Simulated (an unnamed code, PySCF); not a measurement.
Ga(F)2(OH)(OH2) (F2GaH3O2), SMILES O.[OH][Ga]([F])[F] (of its parts, which are bonded in the computed structure), neutral, multiplicity 1.

The structure is a stationary point at PBE0-D3(BJ)/def2-SVP. The structure was generated by enumeration; whether it is a known compound was not checked. Other conformers were not sampled.

Vertical ionisation energy (IE) and electron affinity (EA) in eV. Rows of orbital energies are one-electron estimates. Where ΔSCF, EOM or ADC give a negative EA the extra electron is unbound and the value depends on the basis.

```json
[
 {"level": "−ε(HOMO), −ε(LUMO), ωB97X/def2-TZVP (PySCF)", "IE": "11.67", "EA": "-1.30"},
 {"level": "−ε(HOMO), −ε(LUMO), PBE/def2-TZVP (PySCF)", "IE": "7.31", "EA": "1.77"},
 {"level": "ΔSCF, CAM-B3LYP/def2-SVPD (unnamed code), final states of multiplicity 2 and 2", "IE": "12.18", "EA": "-0.19"},
 {"level": "ΔSCF, PBE/def2-SVPD (unnamed code), final states of multiplicity 2 and 2", "IE": "?", "EA": "?"}
]
```

### Question
Complete the blanks. (An estimate is asked for; the answer gives what the named calculation found.)

### Answer

- ΔSCF, PBE/def2-SVPD (unnamed code), final states of multiplicity 2 and 2, IE: 11.38
- ΔSCF, PBE/def2-SVPD (unnamed code), final states of multiplicity 2 and 2, EA: 0.05

### Question
What vertical singlet–triplet gap does ΔSCF give with CAM-B3LYP/def2-SVPD (unnamed code) and with PBE/def2-SVPD (unnamed code)? (An estimate is asked for; the answer gives what the named calculation found.)

### Answer
6.73 and 6.06 eV (triplet above singlet where positive).
